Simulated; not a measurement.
`C#CO[SiH2]Br` + `[OH][AlH2]` → `[AlH2][O][SiH2]Br` + `C#CO`  (ligand exchange at the Si–O bond)

Computed with an electronic-structure code on PBE0-D4/def2-TZVP structures; ΔE is electronic, products minus reactants. CCSD(T)/CBS is the MP2 limit (def2-TZVPP, def2-QZVPP) plus CCSD(T) − MP2 in def2-TZVPP, frozen cores. This one scheme is used for every species. DFT in def2-TZVPP. B3LYP here is the variant with VWN-RPA as its local correlation; programs differ in this. For Br outer-core shells are correlated without core-valence functions, which leaves a few kJ/mol of doubt a bond. Scalar relativity is left out up to krypton. Each species was taken in one conformer, which may not be the lowest.

`C#CO[SiH2]Br`:

```xyz
8

C     0.380    2.184    0.729
C    -0.215    1.173    0.484
O    -0.869    0.085    0.223
Si   -0.063   -1.225   -0.442
Br   -1.584   -2.784   -0.686
H     0.894    3.086    0.951
H     0.479   -0.839   -1.759
H     0.978   -1.679    0.500
```

`[OH][AlH2]`:

Cartesian coordinates in Å:
```
O 1.213 -0.060 0.079
Al -0.456 -0.062 -0.223
H 1.600 0.264 0.890
H -1.453 0.496 0.875
H -0.904 -0.638 -1.621
```

`[AlH2][O][SiH2]Br`:

Cartesian coordinates in Å:
```
Al 0.675 1.760 0.017
O 0.219 0.152 -0.242
Si -0.396 -1.332 -0.188
Br -1.668 -1.551 1.627
H 1.987 2.021 0.852
H -0.222 2.885 -0.629
H 0.676 -2.347 -0.083
H -1.270 -1.588 -1.354
```

`C#CO`:

Cartesian coordinates in Å:
```
C -0.177 -1.021 -0.406
C 0.085 0.006 0.153
O 0.403 1.079 0.816
H -0.412 -1.928 -0.906
H 0.101 1.864 0.344
```

```json
{"level": "PBE0-D4", "ΔE (kcal/mol)": "-7.9"}
{"level": "B2PLYP", "ΔE (kcal/mol)": "-7.5"}
{"level": "PBE", "ΔE (kcal/mol)": "-6.8"}
{"level": "PBE0", "ΔE (kcal/mol)": "-7.9"}
{"level": "B3LYP", "ΔE (kcal/mol)": "-7.8"}
{"level": "HF/def2-TZVPP", "ΔE (kcal/mol)": "-10.4"}
{"level": "SCS-MP2/def2-TZVPP", "ΔE (kcal/mol)": "-7.3"}
{"level": "CCSD/def2-TZVPP", "ΔE (kcal/mol)": "-8.0"}
```

Problem. What does CCSD(T)/CBS give? (Best estimate.)

Solution. Computed: -7.5 kcal/mol. The listed levels differ from it by -0.4, 0.0, 0.7, -0.4, -0.3, -2.9, 0.2, -0.5 kcal/mol.

Largest T1 diagnostic among the species: 0.013.

In def2-TZVPP, CCSD(T) changes the Hartree–Fock value by +2.9 kcal/mol (the triples alone add +0.5 kcal/mol) and MP2 changes it by +3.5 kcal/mol. From PBE to PBE0 (25 % exact exchange), in def2-TZVPP and without D4, ΔE moves by −1.1 kcal/mol.

CCSD(T)/CBS has its own doubt, a few kJ/mol and more with outer-core shells, so smaller differences from it don't rank the levels.

Wall-clock times of runs on species here (5 to 8 atoms): PBE0-D4/def2-TZVPP single point (4 runs), 0.45 to 2.8 s each on 2 to 4 threads; PBE0-D4/def2-TZVP relaxation (4 runs), 2.9 to 30 s each on 2 to 4 threads; MP2/def2-QZVPP single point (2 runs), 14 to 19 s each on 4 threads; CCSD(T)/def2-TZVPP single point (4 runs), 2.7 s to 2.3 min each on 2 to 4 threads; PBE0-D4/def2-TZVP vibrational analysis (3 runs), 10 s to 2.1 min each on 2 to 4 threads; CCSD(T)/def2-QZVPP single point (2 runs), 30 to 33 s each on 2 to 4 threads. They ran on various Arm Neoverse and Intel Xeon processors (where recorded). Some hosts were shared with other jobs. The program was a development build.
